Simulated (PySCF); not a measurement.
SMILES O=Cc1cc2[nH]ccc2s1, C7H5NOS

Geometry:
```csv
atom,x (Å),y (Å),z (Å)
O1,3.178,-2.504,0.396
C2,2.551,-1.636,0.956
C3,1.399,-0.952,0.432
C4,0.671,0.041,1.056
C5,-0.381,0.473,0.247
N6,-1.400,1.378,0.291
C7,-2.099,1.295,-0.878
C8,-1.550,0.342,-1.698
C9,-0.456,-0.188,-0.993
S10,0.790,-1.361,-1.164
H11,2.833,-1.285,1.971
H12,0.904,0.414,2.037
H13,-1.606,2.002,1.052
H14,-2.949,1.925,-1.054
H15,-1.891,0.064,-2.674
```

Computed with PySCF 2.14.0, GIAO PBE0/pcSseg-1 magnetisability, rotational g tensor and spin-rotation constants, non-relativistic, gas phase. Geometry: GFN2-xTB.

Question: Give the nuclear spin-rotation constants along the inertial axes (H = +C I·J) beside the isotropic shieldings.

Answer: Rotational constants 3.5770, 0.7956, 0.6508 GHz. A star marks the isotopologue with that one atom substituted, in its own axes.
| atom | isotope | Caa (kHz) | Cbb (kHz) | Ccc (kHz) | mean (kHz) | σ (ppm) |
| --- | --- | --- | --- | --- | --- | --- |
| N6 | 14N | 0.364 | 0.098 | 0.033 | 0.165 | 115.7 |
| H11 | 1H | -0.203 | 0.077 | -0.054 | -0.060 | 21.7 |
| H12 | 1H | -0.300 | 0.074 | -0.074 | -0.100 | 24.4 |
| H13 | 1H | -0.285 | 0.048 | -0.069 | -0.102 | 23.9 |
| H14 | 1H | 0.362 | -0.083 | -0.068 | 0.070 | 24.6 |
| H15 | 1H | -0.299 | 0.066 | -0.070 | -0.101 | 24.9 |
| O1 | 17O* | -3.158 | -0.605 | -0.015 | -1.259 | -282.2 |
| C2 | 13C* | 1.638 | 0.384 | 0.152 | 0.725 | 2.7 |
| C3 | 13C* | 1.487 | 0.318 | 0.147 | 0.650 | 34.1 |
| C4 | 13C* | 1.410 | 0.304 | 0.080 | 0.598 | 64.5 |
| C5 | 13C* | 1.520 | 0.291 | 0.127 | 0.646 | 45.7 |
| C7 | 13C* | 1.514 | 0.269 | 0.112 | 0.631 | 56.3 |
| C8 | 13C* | 1.196 | 0.302 | 0.078 | 0.525 | 78.8 |
| C9 | 13C* | 1.542 | 0.316 | 0.108 | 0.655 | 44.4 |
| S10 | 33S* | 1.175 | 0.295 | 0.171 | 0.547 | 362.4 |

For the geometry as given, no vibrational averaging.

The PySCF run behind this (15 atoms in its input) took 37 s of wall time on one thread of Arm Neoverse V2, with a peak memory of 0.97 GiB. The host was shared, so the time is rough.
